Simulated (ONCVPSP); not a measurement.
## At: ONCV pseudisation with PW91, scalar-relativistic reference atom.

- Element: At
- Generator: ONCVPSP 4.0.1
- Type: optimised norm-conserving Vanderbilt (ONCV)
- Functional: PW91
- Relativity: scalar-relativistic
- Frozen core: [Xe] 4f14 5d10
- Valence charge: 7
- Reference configuration: 6s2 6p5
- Partial waves: 6s: rc 1.35 bohr, ncon 3, nbas 6, qcut 3.8 1/bohr, local; 6p: rc 1.80 bohr, ncon 4, nbas 7, qcut 4.4 1/bohr, 2 projectors, debl 2.4 Ha
- Local potential: the s channel
- Core correction: none

All-electron outer shells of the reference configuration (PW91, scalar-relativistic, ld1.x):

```csv
shell,level (eV),outermost node (bohr),outermost maximum (bohr)
5p,-116.88,0.46,0.81
5d,-39.66,0.49,0.97
6s,-19.45,0.93,1.70
6p,-6.72,1.07,2.16
```

Calculated quality:

| Item | Value |
| --- | --- |
| Cutoffs needed | 64 Ha and 91 Ha (the cutoffs (Ha) at which the residual kinetic energy of the hardest occupied pseudo-wave falls to 1 and 0.1 mHa per electron) |
| Ghost test | ghosts flagged at negative energy: p at -25.9 eV; no localised positive-energy state flagged; a true bound ghost makes a file unfit for plane-wave use |
| Largest excitation error | -66 meV (all-electron minus pseudo) for 6s2 6p2, out of 4 test configurations |

Generation and tests took about 3.7 s on one core of a shared server CPU.
